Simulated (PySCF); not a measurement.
Molecule: SMILES CC#C[SiH2]C, C4H8Si.

Geometry:
| atom | x (Å) | y (Å) | z (Å) |
| --- | --- | --- | --- |
| C1 | 2.846 | -0.980 | 0.225 |
| C2 | 1.556 | -0.321 | 0.310 |
| C3 | 0.474 | 0.237 | 0.380 |
| Si4 | -1.165 | 1.050 | 0.461 |
| C5 | -2.429 | 0.093 | -0.543 |
| H6 | 3.205 | -1.278 | 1.223 |
| H7 | 2.789 | -1.886 | -0.398 |
| H8 | 3.601 | -0.312 | -0.219 |
| H9 | -1.038 | 2.446 | -0.062 |
| H10 | -1.593 | 1.131 | 1.892 |
| H11 | -2.129 | 0.050 | -1.601 |
| H12 | -3.418 | 0.571 | -0.481 |
| H13 | -2.518 | -0.938 | -0.168 |

Spin–spin couplings on one PBE0-D3(BJ)/def2-SVP geometry, PySCF 2.14.0 with density-fitted response routines, gas phase, non-relativistic, equivalent pairs averaged (spin–dipole term only in couplings to heteroatoms); isotopes ²⁹Si, ¹H, ¹³C; functional B3LYP.

How do the couplings (Hz) change with the basis set? Times are CPU seconds on shared hosts with different chips, so compare them loosely. Far from the basis limit: 6-31G*, pcJ-0, def2-TZVP, cc-pVTZ.

Answers


```
basis set  functions  ¹J(Si4,H9)  ¹J(C1,H6)  ¹J(C2,C3)  ¹J(C5,H11)  ¹J(C3,Si4)  ¹J(C1,C2)  ¹J(Si4,C5)  core-s
   6-31G*         90      -182.1      150.9      150.1       138.1       -78.7       75.0       -60.0      16
    pcJ-0         93      -220.5      118.7      145.6       113.1       -90.3       56.5       -44.1      15
def2-TZVP        209      -174.1      130.3      153.2       124.0       -81.6       70.1       -48.9      48
    pcJ-1        219      -219.8      138.0      160.8       132.0      -100.3       72.3       -55.7      31
  cc-pVTZ        266      -159.9      120.6      267.3       116.8       -91.9       62.1       -43.4      66
```

The Fermi-contact term samples the wavefunction at the nucleus, which is why sets with added tight s functions (names with J) are made for couplings.

Hardware used for the timed runs behind this: one thread of Arm Neoverse N1 or Arm Neoverse V2. The machines were shared with other jobs.
